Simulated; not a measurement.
Mean bond length (Å) of eight silicon and germanium compounds: PBE-D3(BJ) beside r2SCAN-D4, computed with an electronic-structure code for isolated molecules in the bases named; differences from unrounded values. The eight are the first of their class met in an unordered collection, after screening for sound electronic states; none was chosen by its value. Each level has its own optimised geometry.

```
molecule                                                           basis  r2SCAN-D4  PBE-D3(BJ)  difference
--------------------------------------------------------------  --------  ---------  ----------  ----------
F2H5NOSi2, SMILES N[SiH2]O[SiH](F)F                             def2-SVP      1.472       1.485       0.013
CH10FNSi3, SMILES F[SiH2]C[SiH2]N[SiH3]                         def2-SVP      1.504         [?]         [?]
CH₄FNOSi₂, SMILES F[Si@H]1N=CO[SiH2]1                           def2-SVP      1.566       1.576       0.011
CH9N3Si, SMILES [SiH](N)(N)CN                                   def2-SVP      1.282         [?]         [?]
Si(H)(F)2(OMe) (CH4F2OSi), SMILES O([SiH](F)F)C                 def2-SVP      1.381       1.392       0.011
C2H9FOSi2, SMILES C[Si@H](O)[C@H](F)[SiH3]                      def2-SVP      1.436       1.446       0.009
N-(methylaminosilyl)ethanamine (C3H12N2Si), SMILES CCN[SiH2]NC  def2-SVP      1.280       1.287       0.008
C3H9NSi, SMILES C/N=C/[SiH2]C                                   def2-SVP      1.325         [?]         [?]
```

Problem. Some entries are withheld; supply them. (Estimate from the structure and the level; the computed values follow.)

Solution. 
- CH9N3Si, SMILES [SiH](N)(N)CN, PBE-D3(BJ): 1.291
- CH9N3Si, SMILES [SiH](N)(N)CN, difference: 0.009
- C3H9NSi, SMILES C/N=C/[SiH2]C, PBE-D3(BJ): 1.333
- C3H9NSi, SMILES C/N=C/[SiH2]C, difference: 0.008
- CH10FNSi3, SMILES F[SiH2]C[SiH2]N[SiH3], PBE-D3(BJ): 1.514
- CH10FNSi3, SMILES F[SiH2]C[SiH2]N[SiH3], difference: 0.010

PBE-D3(BJ) lies below r2SCAN-D4 in 0 and above it in 8 of the eight; the mean signed difference is 0.010 and the largest 0.013 Å.
